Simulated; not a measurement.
Reactions of `[F][SnH2][CH2]Cl`.

Calculated with an electronic-structure code (gas phase, PBE0-D4/def2-TZVP geometries, no zero-point term in ΔE). CCSD(T)/CBS adds triple-zeta CCSD(T) − MP2 to the extrapolated MP2 energy (def2 sets, frozen cores). This one scheme is used for every species. Functionals use def2-TZVPP. def2 core potentials past Kr. For Ge, Sn outer-core shells are correlated without core-valence functions, which leaves a few kJ/mol of doubt a bond. Scalar relativity is left out up to krypton. Each species was taken in one conformer, which may not be the lowest. Close contacts that the SMILES don't draw, and that count in the energies: Cl···Al 2.70 Å in `[NH2][AlH][CH2]Cl`.

```csv
reaction,HF/CBS(def2) (kcal/mol),r2SCAN-D4 (kcal/mol),CCSD/CBS(def2) (kcal/mol),CCSD(T)/CBS(def2) (kcal/mol)
`[F][SnH2][CH2]Cl` + `CC(F)C=N` → `C[CH](F)[SnH2][F]` + `N=CCCl`,7.7,4.6,5.8,5.5
`[F][SnH2][CH2]Cl` + H–F → `FCCl` + `[F][SnH3]`,8.6,12.1,17.0,17.7
`[F][SnH2][CH2]Cl` + `C[NH][GeH3]` → `C[NH][SnH2][F]` + `Cl[CH2][GeH3]`,-1.1,-1.9,-2.1,-2.3
`[F][SnH2][CH2]Cl` + `[CH3][GeH]([SH])[Cl]` → `[CH3][SnH2][CH2]Cl` + `[F][GeH]([SH])[Cl]`,3.3,3.1,3.4,3.2
`[F][SnH2][CH2]Cl` + `NC(S)C=O` → `Cl[CH2][SnH3]` + `NC(F)(S)C=O`,29.1,24.9,29.2,28.7
`[F][SnH2][CH2]Cl` + `C#[C][AlH][NH2]` → `C#[C][SnH2][F]` + `[NH2][AlH][CH2]Cl`,7.4,7.3,7.8,7.6
`[F][SnH2][CH2]Cl` + `CCCO` → `[CH3][SnH2][F]` + `OCCCCl`,-5.5,-5.4,-5.4,-5.4
`[F][SnH2][CH2]Cl` + `C=CF` → `C=C(F)CCl` + `[F][SnH3]`,-0.6,-0.3,2.1,2.2
`[F][SnH2][CH2]Cl` + `[OH][GeH3]` → `[OH][SnH2][F]` + `Cl[CH2][GeH3]`,-0.6,-2.3,-2.3,-2.5
`[F][SnH2][CH2]Cl` + `FC[SiH3]` → `[SiH3][SnH2][CH2]Cl` + `FCF`,15.1,12.8,14.2,13.9
```

Largest T1 diagnostic: 0.014, for `[OH][SnH2][F]`.

Wall times of runs on species here (2 to 12 atoms): PBE0-D4/def2-TZVPP single point (29 runs), 0.15 to 12 s each on 2 to 4 threads; PBE0-D4/def2-TZVP vibrational analysis (22 runs), 1.2 s to 6.2 min each on 2 to 4 threads, plus one NVIDIA H100 GPU for one of the runs. They ran on various AMD EPYC, Arm Neoverse and Intel Xeon processors (where recorded). Some hosts and some GPUs were shared, so the times are rough. The program was a development build.
